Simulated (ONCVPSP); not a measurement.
Configuration tests for aluminium (Al) (ONCV)

- Element: Al
- Generator: ONCVPSP 4.0.1
- Type: optimised norm-conserving Vanderbilt (ONCV)
- Functional: PBE
- Relativity: scalar-relativistic
- Frozen core: [Ne]
- Valence charge: 3
- Reference configuration: 3s2 3p1
- Partial waves: 3s: rc 1.55 bohr, ncon 3, nbas 6, qcut 5 1/bohr, 2 projectors, debl 3.8 Ha; 3p: rc 2.25 bohr, ncon 4, nbas 9, qcut 4.1 1/bohr, 2 projectors, debl 2.9 Ha; d scattering state at 0.17 Ha: rc 2.20 bohr, ncon 4, nbas 9, qcut 4.5 1/bohr, 2 projectors, debl 1.5 Ha
- Local potential: polynomial inside 1.15 bohr (lpopt 5, dvloc0 0 Ha)
- Core correction: none

Energies are relative to the spin-unpolarised reference configuration 3s2 3p1; without spin polarisation the order of configurations can differ from experiment.

| valence configuration | charge | ΔE all-electron (eV) | error AE − PS (meV) |
| --- | --- | --- | --- |
| 3s2 3p0 | +1 | 5.761 | -3.9 |
| 3s1 3p0 | +2 | 24.987 | +14 |
| 3s2 3p0.5 | +0.5 | 2.086 | -0.7 |
| 3s1 3p1 | +1 | 11.571 | +6.3 |

Note: ghosts flagged at negative energy: s at -124.5 eV; no localised positive-energy state flagged. A true bound ghost makes a file unfit for plane-wave use.

The ONCVPSP run behind this took 2.5 s of wall time on one thread (processor not recorded).
